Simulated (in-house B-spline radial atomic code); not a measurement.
Radial electron density of the protactinium ion Pa⁺, [Rn] 5f2 7s2. Level of theory: scalar-relativistic (X2C) r2SCAN0, spin-polarised, spherical fractional occupations, exact exchange averaged over the configuration, Fermi nucleus of rms radius 5.69952 fm; calculated with a B-spline radial code for spherical atoms.

One-electron X2C: radii and densities carry no picture-change correction, so inner-shell <1/r> comes out high (for 1s by about 2 % at Z = 33, 5 % at 54, 10 % at 75, 30 % at 118) and <r> low.

Columns: r (bohr), 4πr²n(r) (electrons per bohr), bar.

```
 0.00022    5.929 #
0.000278     7.97 ##
0.000351    10.62 ###
0.000444    14.07 ####
0.000562    18.54 #####
 0.00071    24.22 ######
0.000898    31.42 ########
 0.00114    40.55 ##########
 0.00144    51.46 #############
 0.00182    64.42 ################
  0.0023    79.22 ####################
  0.0029    95.11 ########################
 0.00367    111.3 ############################
 0.00464    125.8 ###############################
 0.00587    136.1 ##################################
 0.00742    139.9 ###################################
 0.00938    136.2 ##################################
  0.0119    126.4 ################################
   0.015    116.7 #############################
   0.019    115.5 #############################
   0.024    129.3 ################################
  0.0303    154.9 #######################################
  0.0383      176 ############################################
  0.0485    173.7 ###########################################
  0.0613    151.2 ######################################
  0.0775    139.5 ###################################
   0.098    157.3 #######################################
   0.124    170.4 ###########################################
   0.157    140.3 ###################################
   0.198    104.9 ##########################
   0.251    112.4 ############################
   0.317    120.6 ##############################
     0.4    86.33 ######################
   0.506     49.1 ############
    0.64     38.5 ##########
    0.81    31.68 ########
    1.02    20.11 #####
    1.29    12.48 ###
    1.64    8.514 ##
    2.07    4.894 #
    2.62    2.244 #
    3.31    1.152 
    4.18   0.6589 
    5.29   0.2679 
    6.69  0.05947 
    8.46 0.006224 
    10.7 0.0002614 
    13.5 4.221e-06
```

On this grid the curve has 4 maxima, near 0.00742, 0.0383, 0.124, 0.317 bohr.

The 5f up radial function P(r) = rR(r), positive near the nucleus:

```csv
r (bohr),P
0.019,0.001043
0.0303,0.005007
0.0485,0.02166
0.0775,0.0777
0.124,0.2125
0.198,0.3823
0.317,0.3317
0.506,-0.1535
0.81,-0.7262
1.29,-0.8304
2.07,-0.5294
3.31,-0.2063
5.29,-0.04479
8.46,-0.003512
```

Cost: the calculation behind this took 1.9 s (wall time) on one thread (processor not recorded).
